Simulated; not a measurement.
Species: Ds I. Configuration: [Rn] 5f14 6d8.25 7s1.75 (fractional occupations, a model configuration).

All-electron calculation, scalar-relativistic Kohn-Sham, PBE, spin-unpolarised, spherical densities, point nucleus. Program: a radial shooting solver on a logarithmic mesh with Libxc functionals.

Energy parts (hartree):
total: -44801.7322
kinetic: 59345.0929
electron-nucleus: -119512.7017
Hartree: 16026.8657
exchange-correlation: -660.9891

Orbitals (lengths in bohr, moments of r in powers of bohr):
orbital,occ.,eigenvalue (hartree),<r^2>,<1/r>
1s,2,-6770.494,0.0001479,182.8
2s,2,-1366.212,0.002160,42.98
2p,6,-1032.002,0.002233,30.60
3s,2,-363.8690,0.01406,15.30
3p,6,-274.6625,0.01680,11.96
3d,10,-219.9504,0.01432,10.80
4s,2,-102.6429,0.06297,6.672
4p,6,-73.84056,0.07956,5.423
4d,10,-53.01037,0.08582,4.857
4f,14,-33.37211,0.07805,4.502
5s,2,-25.96319,0.2451,3.143
5p,6,-16.46794,0.3295,2.566
5d,10,-8.96287,0.4266,2.186
6s,2,-4.42896,1.049,1.406
5f,14,-2.08513,0.6605,1.729
6p,6,-1.97120,1.691,1.068
7s,1.75,-0.31143,7.714,0.4883
6d,8.25,-0.23302,4.329,0.6826

The highest occupied level is 6d at -6.341 eV. The density falls to 0.001 e/bohr^3 at r = 4.45 bohr.

Time and hardware: the calculation behind this took 0.17 s of wall time on one thread (processor not recorded).
